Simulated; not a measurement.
Reactions of `[CH3][GeH2][CH2]N`.

Gas-phase electronic energies from the program, PBE0-D4/def2-TZVP geometries. CCSD(T)/CBS is the MP2 limit (def2-TZVPP, def2-QZVPP) plus CCSD(T) − MP2 in def2-TZVPP, frozen cores. This one scheme is used for every species. No spin–orbit coupling; open shells (•) take unrestricted orbitals. For Ge, Se outer-core shells are correlated without core-valence functions, which leaves a few kJ/mol of doubt a bond. Scalar relativity is left out up to krypton. Each species was taken in one conformer, which may not be the lowest.

Order these by ΔE at CCSD(T)/CBS, lowest first. (Estimate.)
A. `[CH3][GeH2][CH2]N` + CH₄ → `[CH3][GeH2][CH3]` + CH₃NH₂
B. `[CH3][GeH2][CH2]N` → `[CH3][GeH]` + CH₃NH₂
C. `[CH3][GeH2][CH2]N` + `BO` → `B[O][GeH2][CH3]` + CH₃NH₂
D. `[CH3][GeH2][CH2]N` + H₂S → `[CH3][GeH2][CH2]S` + NH₃
E. `[CH3][GeH2][CH2]N` + `C[SeH]` → `[CH3][GeH2][Se]C` + CH₃NH₂
F. `[CH3][GeH2][CH2]N` → `C[N](C)[GeH3]`
G. `[CH3][GeH2][CH2]N` + H₂S → `[CH3][GeH2][SH]` + CH₃NH₂
H. `[CH3][GeH2][CH2]N` → `[CH2]N`• + `[CH3][GeH2]`•

E (-84.2 kJ/mol), G (-69.6 kJ/mol), C (-52.0 kJ/mol), D (-41.3 kJ/mol), A (-3.8 kJ/mol), F (+37.0 kJ/mol), B (+142.8 kJ/mol), H (+304.7 kJ/mol).

Largest T1 diagnostic: 0.016, for `[CH2]N`•.

Wall-clock times of runs on species here (3 to 13 atoms): PBE0-D4/def2-TZVPP single point (16 runs), 0.25 to 8.5 s each; PBE0-D4/def2-TZVP vibrational analysis (13 runs), 1.7 s to 7.1 min each. They ran on 2 to 4 threads of AMD EPYC 7R13 or Arm Neoverse V1 (where recorded). Some hosts were shared, and the program was a development build.
